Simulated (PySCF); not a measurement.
A survey of 17O NMR shifts

PySCF calculation with GFN2-xTB geometry and shieldings: GIAO PBE0/pcSseg-1; non-relativistic Hamiltonian, averaged over atoms made equivalent by symmetry, fast rotation or ring inversion, one conformer, isolated molecule.

Shieldings were converted by a linear fit to measured shifts: 17O (scatter 10.7 ppm rms, 12.2 ppm with the 3 outliers that the fit left out vs liquid water, solution or neat liquid). Occasional misses reach two or three times the rms, and more in compound classes unlike the fitted ones.

**Question.** Give the 17O shifts of `C[SiH2][C@H](OC1CC1)C(N)=O`, `C[C@@]1(OCF)CO[SiH2]O1`, `COC(=O)O[SiH2][C@@H](C)F`, `CC(=O)NC/C(C)=C1\C[SiH2]1`, `COCCC(=O)O[SiH2]F`, `CC(C)(C)[C@]([SiH3])(C#N)C=O`.

**Answer.** 
```csv
compound,environment,δ (ppm)
[CH3:1][SiH2:2][C@H:3]([O:4][CH:5]1[CH2:6][CH2:7]1)[C:8]([NH2:9])=[O:10],O10: amide-type carbonyl oxygen,328.4
[CH3:1][SiH2:2][C@H:3]([O:4][CH:5]1[CH2:6][CH2:7]1)[C:8]([NH2:9])=[O:10],O4: ether oxygen,18.9
[CH3:1][C@@:2]1([O:3][CH2:4][F:5])[CH2:6][O:7][SiH2:8][O:9]1,O3: ether oxygen,104.3
[CH3:1][C@@:2]1([O:3][CH2:4][F:5])[CH2:6][O:7][SiH2:8][O:9]1,"O9: oxygen bonded to C, Si, in a 5-membered ring",50.1
[CH3:1][C@@:2]1([O:3][CH2:4][F:5])[CH2:6][O:7][SiH2:8][O:9]1,"O7: oxygen bonded to C, Si, in a 5-membered ring",-9.9
[CH3:1][O:2][C:3](=[O:4])[O:5][SiH2:6][C@@H:7]([CH3:8])[F:9],O4: ester carbonyl oxygen,240.1
[CH3:1][O:2][C:3](=[O:4])[O:5][SiH2:6][C@@H:7]([CH3:8])[F:9],"O5: oxygen bonded to C, Si",95.7
[CH3:1][O:2][C:3](=[O:4])[O:5][SiH2:6][C@@H:7]([CH3:8])[F:9],O2: ester alkoxy oxygen,92.7
CC(=O)NC/C(C)=C1\C[SiH2]1,amide-type carbonyl oxygen,340.7
[CH3:1][O:2][CH2:3][CH2:4][C:5](=[O:6])[O:7][SiH2:8][F:9],O6: carbonyl oxygen,381.3
[CH3:1][O:2][CH2:3][CH2:4][C:5](=[O:6])[O:7][SiH2:8][F:9],"O7: oxygen bonded to C, Si",160.5
[CH3:1][O:2][CH2:3][CH2:4][C:5](=[O:6])[O:7][SiH2:8][F:9],O2: ether oxygen,-19.5
CC(C)(C)[C@]([SiH3])(C#N)C=O,aldehyde oxygen,579.4
```

In solution the two oxygens of a carboxylic acid give one averaged line by proton exchange, and hydrogen bonding shields acid and N–H amide carbonyl oxygens by tens of ppm; neither is in these numbers.

Cost: 6 timed runs behind this (PBE0/pcSseg-1 NMR shielding; inputs of 18 to 23 atoms) needed 44 s to 2.1 min of wall time each (median 93 s), on one thread of Arm Neoverse N1 or Arm Neoverse V1. The hosts were shared with other jobs, which can slow a run.
